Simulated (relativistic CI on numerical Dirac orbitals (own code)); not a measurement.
Computed by Dirac-Coulomb-Breit CI, KLI orbitals optimised for each configuration, model QED, unscaled Slater integrals (own radial code, finite nucleus).

The strongest absorption lines from the ground level of an ion, among the configurations computed and to levels below about 1570 eV (vacuum wavelength in Å, gf): 12.401 (0.023), 12.455 (0.15), 21.868 (3.5), 24.717 (1.6).

(1) Which ion is it?
A. Ts LIV
B. Ts LII
C. Ts LVI
D. Mt XLVI

## Answers

(1) A. Ts LIV has 64 electrons and the ground level 4f14.5s2.5p2 3P_0; the strongest line goes to 4f14.5s2.5p.5d 3D°_1. The pattern of lines fixes the number of electrons, and along that sequence the line energies rise steadily with the charge (about as its square where n changes within one kind of shell, about linearly where n is kept but much faster in heavy ions where fine structure, which grows about as Z⁴, sets the gap, and irregularly where shells cross), which fixes Z. Configurations outside the model, such as inner-shell arrays, can give stronger lines. At this charge energies of transitions that change n are usually good to better than 1 %, and those within a shell (Δn = 0) to a few per cent.

LS names give the leading component of a level, which can be under half, so a name can repeat, a term be missing and a line seem to break the LS rules.

The calculation behind this needed 1.2 s on one thread (processor not recorded).
